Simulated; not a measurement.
Reaction (substitution at a C–Al bond): `C=[CH][AlH][Cl]` + `OC[SeH]` → `C=C[Se]CO` + `[AlH2][Cl]`

Computed with an electronic-structure code on PBE0-D4/def2-TZVP structures; ΔE is electronic, products minus reactants. CBS: MP2 limit from def2 TZ/QZ plus the TZ coupled-cluster correction, frozen cores. This one scheme is used for every species. DFT in def2-TZVPP. B3LYP here is the variant with VWN-RPA as its local correlation; programs differ in this. HSE06 is defined as in plane-wave codes. For Se outer-core shells are correlated without core-valence functions, which leaves a few kJ/mol of doubt a bond. Scalar relativity is left out up to krypton. One conformer a species, not always the lowest.

```json
{"level": "LDA (SPW92)", "ΔE (kJ/mol)": "35.4", "difference from CCSD(T)/CBS": "-6.9"}
{"level": "revPBE-D4", "ΔE (kJ/mol)": "34.2", "difference from CCSD(T)/CBS": "-8.1"}
{"level": "PBE0-D4", "ΔE (kJ/mol)": "41.0", "difference from CCSD(T)/CBS": "-1.3"}
{"level": "ωB97X-V", "ΔE (kJ/mol)": "42.2", "difference from CCSD(T)/CBS": "-0.1"}
{"level": "PBE", "ΔE (kJ/mol)": "38.7", "difference from CCSD(T)/CBS": "-3.6"}
{"level": "B3LYP", "ΔE (kJ/mol)": "44.6", "difference from CCSD(T)/CBS": "2.3"}
{"level": "r2SCAN0", "ΔE (kJ/mol)": "44.5", "difference from CCSD(T)/CBS": "2.2"}
{"level": "HSE06", "ΔE (kJ/mol)": "42.2", "difference from CCSD(T)/CBS": "-0.1"}
{"level": "HF/def2-SVP", "ΔE (kJ/mol)": "56.1", "difference from CCSD(T)/CBS": "13.8"}
{"level": "MP2/def2-SVP", "ΔE (kJ/mol)": "43.9", "difference from CCSD(T)/CBS": "1.6"}
{"level": "CCSD/def2-SVP", "ΔE (kJ/mol)": "49.0", "difference from CCSD(T)/CBS": "6.7"}
{"level": "CCSD(T)/def2-SVP", "ΔE (kJ/mol)": "46.6", "difference from CCSD(T)/CBS": "4.3"}
{"level": "HF/def2-TZVPP", "ΔE (kJ/mol)": "51.5", "difference from CCSD(T)/CBS": "9.2"}
{"level": "CCSD(T)/def2-TZVPP", "ΔE (kJ/mol)": "41.6", "difference from CCSD(T)/CBS": "-0.7"}
{"level": "MP2/def2-QZVPP", "ΔE (kJ/mol)": "37.7", "difference from CCSD(T)/CBS": "-4.6"}
{"level": "MP2/CBS(def2)", "ΔE (kJ/mol)": "38.1", "difference from CCSD(T)/CBS": "-4.2"}
{"level": "CCSD(T)/CBS", "ΔE (kJ/mol)": "42.3", "difference from CCSD(T)/CBS": "0"}
```

Largest T1 diagnostic among the species: 0.011.

At CCSD(T), def2-SVP lies +4.3 kJ/mol from the extrapolated value and def2-TZVPP −0.7 kJ/mol. From PBE to PBE0 (25 % exact exchange), in def2-TZVPP and without D4, ΔE moves by +3.7 kJ/mol.

CCSD(T)/CBS has its own doubt, a few kJ/mol and more with outer-core shells, so smaller differences from it don't rank the levels.

Wall-clock times of runs on species here (4 to 11 atoms): revPBE-D4/def2-TZVPP single point (4 runs), 0.4 to 6.5 s each on 2 to 4 threads; PBE-D4/def2-TZVPP single point (4 runs), 0.5 to 8.5 s each on 2 to 4 threads; CCSD(T)/def2-QZVPP single point, 4.3 s on 4 threads; wB97X-V/def2-TZVPP single point (4 runs), 1.4 to 18 s each on 2 to 4 threads; PBE0-D4/def2-TZVP relaxation (4 runs), 1.8 s to 2.5 min each on 2 to 4 threads; PBE0-D4/def2-TZVP vibrational analysis (4 runs), 2.9 s to 8.1 min each on 2 to 4 threads. They ran on Arm Neoverse V1 or Arm Neoverse V2 (where recorded). Some hosts were shared, so the times are rough. The program was a development build.
